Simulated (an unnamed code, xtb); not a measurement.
Relaxing a trial structure of CH2F2Si−

The starting geometry of this gas-phase doublet has its atoms placed at random.

```xyz
6

C    -0.3553    0.1124   -1.8080
F     0.5007   -0.6331   -1.2071
F    -1.3834    1.2188    0.7415
Si    0.0379    0.5099    0.0983
H     0.7510   -0.7458    0.8758
H     0.8398    0.4607   -1.8746
```

Q: One run relaxed it with r2SCAN-D4/def2-SVPD. What is a likely outcome?

A: It ends as `F[CH][SiH-]F`. Distances that change by over a tenth: C1–H6 (1.25 → 1.10 Å). Contacts that open: F2–Si4 (1.80 → 2.81 Å).

The energy falls by 7.15 eV over 16 steps:

| step | E − E(last) (eV) |
| --- | --- |
| 1 | 7.153 |
| 3 | 1.521 |
| 4 | 1.045 |
| 6 | 0.214 |
| 8 | 0.033 |
| 9 | 0.013 |
| 11 | 0.004 |
| 13 | 0.000 |
| 14 | 0.000 |
| 16 | 0.000 |

Final geometry (Å):

| atom | x (Å) | y (Å) | z (Å) |
| --- | --- | --- | --- |
| C | 0.1822 | 0.0028 | -1.3547 |
| F | 1.0613 | -1.0310 | -1.7322 |
| F | -1.2311 | 1.3914 | 0.5892 |
| Si | 0.3022 | 0.6212 | 0.4167 |
| H | 0.0335 | -0.7144 | 1.1440 |
| H | 0.0425 | 0.6530 | -2.2370 |

From the same start GFN2-xTB reaches the same bonding as this run.

From so rough a start the end depends on the optimiser's path, so another program may land elsewhere. The end wasn't checked by frequencies. Open shells are spin-unrestricted. Run with the unnamed code, 39 s on 2 threads of Intel(R) Xeon(R) 6975P-C (Granite Rapids), on a shared host.
